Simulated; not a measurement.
Results of a calculation; reference values are marked as such.
Species: Zr. Configuration: [Kr] 4d2 5s2.

Code: a radial shooting solver on a logarithmic mesh with Libxc functionals. Model: Dirac Kohn-Sham, exchange-only PBE, spin-unpolarised, spherical densities, point nucleus; open shells are shared between the two j in proportion to 2j + 1.

Energy parts (eV):
total: -97879.170
kinetic: 101201.499
electron-nucleus: -236305.064
Hartree: 40274.129
exchange: -3049.734

Orbitals (lengths in bohr, moments of r in powers of bohr; <r^-3> diverges for s and p1/2):
orbital  occ.  eigenvalue (eV)  <r^-3>   <1/r>      <r>
1s1/2       2        -17817.51       -   41.26  0.03706
2s1/2       2        -2467.434       -   9.341   0.1623
2p1/2       2        -2258.685       -   9.315   0.1387
2p3/2       4        -2172.807    2035   8.913   0.1430
3s1/2       2        -403.3062       -   3.160   0.4584
3p1/2       2        -325.6271       -   3.055   0.4551
3p3/2       4        -311.9573   327.8   2.958   0.4656
3d3/2       4        -175.0032   46.45   2.755   0.4506
3d5/2       6        -172.5061   44.48   2.730   0.4542
4s1/2       2         -53.5388       -   1.120    1.213
4p1/2       2         -32.7283       -  0.9959    1.349
4p3/2       4         -30.9508   42.70  0.9690    1.381
4d3/2     0.8          -2.8813   2.431  0.5932    2.330
4d5/2     1.2          -2.7557   2.297  0.5855    2.363
5s1/2       2          -3.8002       -  0.3368    3.820
5p1/2       0          -1.0984       -  0.2283    5.631
5p3/2       0          -1.0205   1.851  0.2209    5.807

The highest occupied level is 4d5/2 at -2.756 eV. The density falls to 0.001 e/bohr^3 at r = 5.12 bohr.

Cost: the run behind this took 0.19 s (wall time) on one thread (processor not recorded).
